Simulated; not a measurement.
System: C$_{3}$H$_{6}$O$_{2}$, charge 0, multiplicity 1. 
Geometry from a B3LYP-D3(BJ)/def2-TZVP optimisation:
SMILES: CCC(=O)O
```xyz
11

C     -1.9343     0.0872     0.3554
C     -0.7544     0.3524    -0.5673
C      0.5650    -0.0805     0.0182
O      0.7311    -0.5879     1.0962
O      1.5915     0.1712    -0.8309
H     -1.8180     0.6163     1.3009
H     -2.0216    -0.9749     0.5833
H     -2.8622     0.4170    -0.1129
H     -0.8697    -0.1616    -1.5256
H     -0.6681     1.4140    -0.8150
H      2.4015    -0.1308    -0.3911
```

Quantity: atomisation energy (electronic, to ground-state atoms), in kcal/mol. Correlated levels leave the core frozen unless marked. Open shells are spin-unrestricted. No spin-orbit coupling. No relativistic terms. The coupled-cluster limit lacks core correlation, which all-electron functionals hold. CBS(X,Y): correlation extrapolated as X^-3; Hartree-Fock from the larger set. The bracket is a focal-point correction in the basis named.

```
level           program  atomisation energy (kcal/mol)
--------------  -------  -----------------------------
HF/STO-3G       unnamed                          868.4
HF/cc-pVDZ      unnamed                          773.0
HF/aug-cc-pVTZ  unnamed                          787.0
HF/aug-cc-pVQZ  unnamed                          788.4
```

Q: Predict the RI-MP2/CBS(aug-cc-pVTZ,aug-cc-pVQZ)+[CCSD(T)-MP2]/aug-cc-pVTZ result.

A: 1097.1 kcal/mol, so HF/aug-cc-pVQZ differs from it by -308.7 kcal/mol.
